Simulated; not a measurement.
The mean radii <r> (bohr) of the occupied orbitals of an atom or ion are listed with their occupations. Calculated with a radial shooting solver on a logarithmic mesh with Libxc functionals: Dirac Kohn-Sham, relativistic LDA (MacDonald-Vosko exchange, VWN5 correlation), spin-unpolarised, spherical densities, finite nucleus; Fermi nuclear charge, rms radius of each element as measured or else 0.836 A^(1/3) + 0.57 fm.

orbital  occ.      <r>
1s1/2       2  0.01169
2s1/2       2  0.04810
2p1/2       2  0.03828
2p3/2       4  0.04989
3s1/2       2   0.1257
3p1/2       2   0.1172
3p3/2       4   0.1378
3d3/2       4   0.1180
3d5/2       6   0.1239
4s1/2       2   0.2689
4p1/2       2   0.2650
4p3/2       4   0.3028
4d3/2       4   0.2943
4d5/2       6   0.3047
4f5/2       6   0.2832
4f7/2       8   0.2880
5s1/2       2   0.5117
5p1/2       2   0.5184
5p3/2       2   0.5737

Name the element and its charge. Open shells, if any, fill j = l - 1/2 first.

Answer. Z = 102, nobelium, charge +36: No36+ in [Kr] 4d10 4f14 5s2 5p4. The 1s radius gives Z: for a bare nucleus <r> = (2 gamma + 1)/(2Z) with gamma = sqrt(1 - (Z/c)^2), 0.01145 bohr for Z = 102, and screening makes it slightly larger (0.01169 here). The occupations add up to 66, and the charge is Z minus that.

The run behind this took 0.13 s on one thread (processor not recorded).
